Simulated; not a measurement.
Reaction (ligand exchange at the In–C bond): `S/C=[CH]\[InH2]` + NH₃ → `[NH2][InH2]` + `C=CS`

Isolated molecules relaxed with PBE0-D4/def2-TZVP; ΔE leaves out vibrations. CCSD(T)/CBS adds triple-zeta CCSD(T) − MP2 to the extrapolated MP2 energy (def2 sets, frozen cores). This one scheme is used for every species. DFT in def2-TZVPP. B3LYP here is the variant with VWN-RPA as its local correlation; programs differ in this. Elements past krypton have def2 core potentials. For In outer-core shells are correlated without core-valence functions, which leaves a few kJ/mol of doubt a bond. One conformer a species, not always the lowest.

`S/C=[CH]\[InH2]`:

```xyz
9

S    -1.186    1.968   -0.154
C     0.381    1.361    0.310
C     0.860    0.112    0.313
In   -0.138   -1.674   -0.267
H    -1.738    0.790   -0.499
H     1.003    2.195    0.636
H     1.888    0.022    0.657
H     0.706   -3.170   -0.177
H    -1.776   -1.605   -0.819
```

NH₃:

```xyz
4

N     0.136    0.140   -0.203
H    -0.177    0.758    0.536
H    -0.684   -0.336   -0.559
H     0.725   -0.562    0.226
```

`[NH2][InH2]`:

Cartesian coordinates in Å:
```
N -0.038 1.017 0.279
In 0.035 -0.917 -0.250
H -0.882 1.506 0.528
H 0.763 1.624 0.325
H 1.597 -1.504 -0.631
H -1.475 -1.725 -0.251
```

`C=CS`:

Z-matrix (Å, degrees):
```
C
C 1 1.327
H 1 1.082 2 120.2
H 1 1.084 2 122.3 3 -180.0
S 2 1.751 1 123.6 3 179.8
H 2 1.084 1 120.9 3 -0.0
H 5 1.340 2 96.7 1 179.1
```

```json
{"level": "revPBE-D4", "ΔE (kcal/mol)": "-5.5", "difference from CCSD(T)/CBS": "1.0"}
{"level": "r2SCANh-D4", "ΔE (kcal/mol)": "-6.7", "difference from CCSD(T)/CBS": "-0.2"}
{"level": "ωB97M-V", "ΔE (kcal/mol)": "-6.9", "difference from CCSD(T)/CBS": "-0.4"}
{"level": "PBE-QIDH", "ΔE (kcal/mol)": "-5.9", "difference from CCSD(T)/CBS": "0.6"}
{"level": "PBE0", "ΔE (kcal/mol)": "-6.6", "difference from CCSD(T)/CBS": "-0.1"}
{"level": "B3LYP", "ΔE (kcal/mol)": "-8.6", "difference from CCSD(T)/CBS": "-2.1"}
{"level": "r2SCANh", "ΔE (kcal/mol)": "-7.0", "difference from CCSD(T)/CBS": "-0.5"}
{"level": "BHLYP", "ΔE (kcal/mol)": "-8.6", "difference from CCSD(T)/CBS": "-2.1"}
{"level": "CCSD(T)/def2-SVP", "ΔE (kcal/mol)": "-7.4", "difference from CCSD(T)/CBS": "-0.9"}
{"level": "CCSD/def2-TZVPP", "ΔE (kcal/mol)": "-6.7", "difference from CCSD(T)/CBS": "-0.2"}
{"level": "CCSD(T)/CBS", "ΔE (kcal/mol)": "-6.5", "difference from CCSD(T)/CBS": "0"}
```

Largest T1 diagnostic among the species: 0.016.

At CCSD(T), def2-SVP lies −0.9 kcal/mol from the extrapolated value and def2-TZVPP +0.5 kcal/mol. In def2-TZVPP, CCSD(T) changes the Hartree–Fock value by +3.4 kcal/mol (the triples alone add +0.7 kcal/mol) and MP2 changes it by +4.2 kcal/mol. Leaving LDA and LC-ωPBE aside and taking each functional with its dispersion term where it has one, the values, not all of them listed here, spread over 2.7 kcal/mol, from CAM-B3LYP-D4 to revPBE-D4.

CCSD(T)/CBS has its own doubt, a few kJ/mol and more with outer-core shells, so smaller differences from it don't rank the levels.

Wall-clock times of runs on species here (4 to 9 atoms): LC-wPBE/def2-TZVPP single point (3 runs), 0.7 to 1.6 s each; CCSD(T)/def2-SVP single point (4 runs), 0.5 to 2.6 s each; PBE-D4/def2-TZVPP single point (4 runs), 0.7 to 1.6 s each; r2SCANh-D4/def2-TZVPP single point (4 runs), 1.2 to 2.9 s each; PBE0-D4/def2-TZVP relaxation (4 runs), 2.4 to 20 s each; PBE0-D4/def2-TZVP vibrational analysis (4 runs), 7.5 to 79 s each. They ran on 2 to 4 threads of AMD EPYC 7R13 or Intel Xeon Platinum 8488C (where recorded). Some hosts were shared, so the times are rough. The program was a development build.
